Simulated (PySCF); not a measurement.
# Core-level binding energies of Cu(PH3)(SeMe)

Species: Cu(PH3)(SeMe), CH6CuPSe (singlet state).
Geometry (PBE0-D3(BJ)/def2-SVP, Å), atoms numbered from 1 in this order:
```
atom  x, y, z in Å
Cu1    0.310   -0.799    0.191
P2     0.338   -0.872    2.391
H3     0.999    0.148    3.125
H4     0.942   -1.987    3.029
H5    -0.879   -0.870    3.125
Se6    0.324   -0.794   -2.070
C7    -0.377    1.017   -2.384
H8    -1.388    1.134   -1.971
H9    -0.427    1.164   -3.472
H10    0.284    1.783   -1.959
```

Method used: PySCF, delta-SCF UKS SCAN, pcX-2 on the ionised atom (unc-x2c-TZVPall on a metal), pcseg-1 elsewhere, spin-free X2C. Each binding energy is the total energy of the core-ionised species, with the hole localised on one atom, minus that of the ground state; both are solved self-consistently, so orbital relaxation is included.

Task: Give the core binding energies atom by atom.

Result: 
| atom(s) | environment | level | binding energy (eV) | 2p1/2 (eV) | count |
| --- | --- | --- | --- | --- | --- |
| P2 | phosphorus bonded to Cu and 3 H | P 2p3/2 | 137.93 | 138.82 | 1 |
| C7 | carbon bonded to Se and 3 H | C 1s | 289.96 | – | 1 |
| Cu1 | copper bonded to P and Se | Cu 2p3/2 | 937.97 | 958.63 | 1 |
| P2 | phosphorus bonded to Cu and 3 H | P 1s | 2151.59 | – | 1 |

Task: Which effective nuclear charge Zeff reproduces each element's mean 1s value in the hydrogen-like formula E = 13.606 eV × Zeff²?

Result: C (Z = 6): mean 290.0 eV, Zeff = 4.62, Z − Zeff = 1.38; P (Z = 15): mean 2151.6 eV, Zeff = 12.58, Z − Zeff = 2.42. Means run over the listed sites, weighted by atom count.

Task: Which photon wavelength matches the P 2p3/2 of P2 threshold?

Result: λ = hc/E = 12398.42 eV Å / 137.93 eV = 89.889 Å.

The 2p values aren't plain energy differences: one relaxed spin-free 2p hole is combined with a matrix within the shell (ground-state 2p orbital-energy differences and spin–orbit coupling). 2p3/2, the mean of its two sublevels, lies a third of the splitting below the shell's mean and 2p1/2 two thirds above it; the statistical areas are 2:1. 2p1/2 minus 2p3/2 (ligand field included): Cu 20.66 eV, P 0.89 eV. Satellites of the metal's 2p lines aren't described. No level of selenium is listed. Isolated species at its PBE0-D3(BJ)/def2-SVP geometry, gas phase. Metal 2p energies of this one-determinant scheme are less reliable than its 1s energies.

Run time: the PySCF run behind this (10 atoms in its input) needed 35 s of wall time on one thread of Arm Neoverse V1, with a peak memory of 0.7 GiB. The host was shared with other jobs.
